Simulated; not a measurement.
Results of a calculation; reference values are marked as such.
Species: neutral oganesson. Configuration: [Rn] 5f14 6d10 7s2 7p6 (a chosen configuration; the ground configuration is not known).

Code: a radial shooting solver on a logarithmic mesh with Libxc functionals. Model: scalar-relativistic Kohn-Sham, exchange-only B88, spin-polarised, spherical densities, point nucleus.

Energy parts (hartree):
| part | energy |
|---|---|
| total | -54488.6210 |
| kinetic | 79198.2445 |
| electron-nucleus | -151775.5096 |
| Hartree | 18845.6215 |
| exchange | -756.9774 |

Orbitals (lengths in bohr, moments of r in powers of bohr; <r^-3> diverges for s and p1/2; r(max) is where P^2 peaks):
| orbital | occ. | eigenvalue (hartree) | <1/r> | <r^-3> | r(max) | <r^2> |
|---|---|---|---|---|---|---|
| 1s | 2 | -8308.333 | 229.9 | - | 0.004348 | 0.0001118 |
| 2s | 2 | -1742.792 | 53.72 | - | 0.03019 | 0.001619 |
| 2p | 6 | -1231.906 | 33.77 | 151700 | 0.02961 | 0.001859 |
| 3s | 2 | -472.9406 | 18.52 | - | 0.08896 | 0.01075 |
| 3p | 6 | -338.1582 | 13.26 | 40930 | 0.1006 | 0.01391 |
| 3d | 10 | -269.5687 | 11.78 | 3266 | 0.08395 | 0.01203 |
| 4s | 2 | -139.2686 | 7.968 | - | 0.1982 | 0.04811 |
| 4p | 6 | -95.97722 | 6.066 | 12170 | 0.2291 | 0.06468 |
| 4d | 10 | -69.96042 | 5.387 | 921.9 | 0.2325 | 0.07003 |
| 4f | 14 | -46.92099 | 5.006 | 216.2 | 0.1949 | 0.06244 |
| 5s | 2 | -38.57000 | 3.773 | - | 0.3929 | 0.1821 |
| 5p | 6 | -24.01137 | 2.938 | 3625 | 0.4620 | 0.2565 |
| 5d | 10 | -14.32732 | 2.518 | 247.5 | 0.5064 | 0.3241 |
| 6s | 2 | -8.28051 | 1.769 | - | 0.7603 | 0.7035 |
| 5f | 14 | -5.62957 | 2.112 | 45.61 | 0.5457 | 0.4309 |
| 6p | 6 | -4.06339 | 1.331 | 840.7 | 0.9354 | 1.117 |
| 6d | 10 | -1.28001 | 0.9980 | 41.13 | 1.149 | 1.919 |
| 7s | 2 | -1.01487 | 0.7369 | - | 1.599 | 3.512 |
| 7p | 6 | -0.22780 | 0.4633 | 91.47 | 2.272 | 8.566 |

The highest occupied level is 7p at -6.199 eV. The density falls to 0.001 e/bohr^3 at r = 4.84 bohr. Summed over all electrons, <r^2> = 99.19 bohr^2, which gives a Langevin (diamagnetic) susceptibility term of -78.6 x 10^-6 cm^3/mol.

Timing: the run behind this needed 0.47 s of wall time on one thread (processor not recorded).
